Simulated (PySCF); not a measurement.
Cartesian coordinates in Å; atom numbers follow the order of the lines, from 1:
```xyz
16

Hf    0.4925   -0.0100   -1.4506
C    -0.8072   -0.0046    0.6832
C    -2.2822   -0.0422    0.6323
O    -2.9206   -1.0621    0.6571
C     0.0452   -1.1450    0.7398
C     1.3744   -0.6856    0.7945
C     1.3565    0.7397    0.7818
C     0.0138    1.1595    0.7207
H    -2.7752    0.9600    0.5807
H    -0.3002   -2.1777    0.7255
H     2.2688   -1.3078    0.8209
H     2.2322    1.3881    0.7979
H    -0.3439    2.1881    0.6879
Cl    2.7071   -0.0146   -2.2348
Cl   -0.5539    1.8503   -2.4379
Cl   -0.5416   -1.8700   -2.4327
```

Geometry: PBE0-D3(BJ)/def2-SVP; GIAO shifts from PySCF 2.14.0 with density-fitted response routines, gas phase, scalar relativity only through the core potential, averaged over equivalent atoms.

At B3LYP/pcSseg-1 (def2-TZVP on Hf) (256 basis functions, 2.6 min wall time on 1 thread of an Intel Xeon, shared host):
| atoms | δ (ppm) |
| --- | --- |
| C3 | 186.4 |
| C2 | 131.2 |
| C5/C8 | 123.0 |
| C6/C7 | 121.8 |
| O4 | 689.6 |
| H9 | 10.00 |
| H10/H13 | 7.18 |
| H11/H12 | 6.56 |
| Cl14/Cl15/Cl16 | 412.6 |

Referencing at the same level of theory: TMS for 13C (σ = 179.24 ppm) and 1H (σ = 31.38 ppm); 17O (σ = 334.04 ppm) vs H2O; HCl for 35Cl (σ = 930.46 ppm).

Question: Estimate the result of repeating the calculation with PBE0/pcSseg-1 (def2-TZVP on Hf).

Answer: 
```csv
atoms,δ at PBE0/pcSseg-1 (def2-TZVP on Hf),change
C3,186.5,+0.1
C2,129.6,-1.6
C5/C8,122.2,-0.8
C6/C7,121.1,-0.7
O4,691.7,+2.1
H9,10.04,+0.04
H10/H13,7.30,+0.12
H11/H12,6.68,+0.12
Cl14/Cl15/Cl16,399.6,-13.0
```

References, each an isolated molecule treated in the same way: TMS for 13C (σ = 184.41 ppm) and 1H (σ = 31.27 ppm); H2O for 17O (σ = 334.56 ppm); 35Cl (σ = 943.27 ppm) against HCl.

The largest change is at Cl14/Cl15/Cl16 (chlorine bonded to Hf). Cost: 256 basis functions, 4.2 min wall time on 1 thread of an Intel Xeon, shared host. The order of the carbon signals is the same at both levels.

Hf is described by an effective core potential, so it has no shielding of its own here; spin–orbit effects on the atoms bonded to it, which can be large, are absent, and the values of these neighbours are rough. The averaged Cl atoms aren't alike in the static structure (σ from 508 to 537 ppm); the average presumes fast exchange among these sites. Unscaled 17O shifts of doubly bonded oxygen tend to come out too high, by tens of ppm or more. Experimental scales use liquid or dissolved standards, which lie at an offset from isolated H2O (liquid H2O: subtract about 36 ppm).
